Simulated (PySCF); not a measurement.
PySCF was given this input:
```python
from pyscf import gto, scf

mol = gto.M(
    atom='''
C    -2.15482137    0.29339323    0.48279055
C    -1.29160991   -0.81450785    0.03983810
N    -0.03253089   -0.31963028   -0.54737206
C     0.96157458    0.16326117    0.39034031
C     2.24256235    0.51336571   -0.35709160
H    -1.90397431    0.84623795    1.36912853
H    -2.84054488    0.74917402   -0.20670413
H    -1.78078954   -1.41064441   -0.73531480
H    -1.01255376   -1.47168993    0.86845561
H    -0.23896585    0.39857822   -1.23667236
H     1.15768304   -0.64664969    1.09984773
H     0.62685749    1.04197185    0.96515413
H     3.02106345    0.79843507    0.34564283
H     2.07134704    1.34256564   -1.04046703
H     2.58135954   -0.34364031   -0.93273010
''',
    basis='cc-pvdz',
    spin=1,
    verbose=4,
)

mf = scf.UHF(mol)
mf = mf.density_fit(auxbasis='def2-universal-jkfit')
mf.kernel()
```

Q: Give the HOMO energy at the level DF-HF/cc-pVDZ (PySCF).

A: -9.22 eV

Q: What is the computed nuclear repulsion energy (DF-HF/cc-pVDZ)?

A: 182.6435 Eh

Q: What is the computed Mulliken (on the basis functions themselves) charges in atom order (DF-HF/cc-pVDZ)?

A: C1 -0.11, C2 0.11, N3 -0.39, C4 0.07, C5 -0.03, H6 0.05, H7 0.04, H8 0.03, H9 0.03, H10 0.09, H11 0.03, H12 0.01, H13 0.02, H14 0.02, H15 0.04

These values belong to the state on which the SCF converged, which isn't shown to be the lowest.
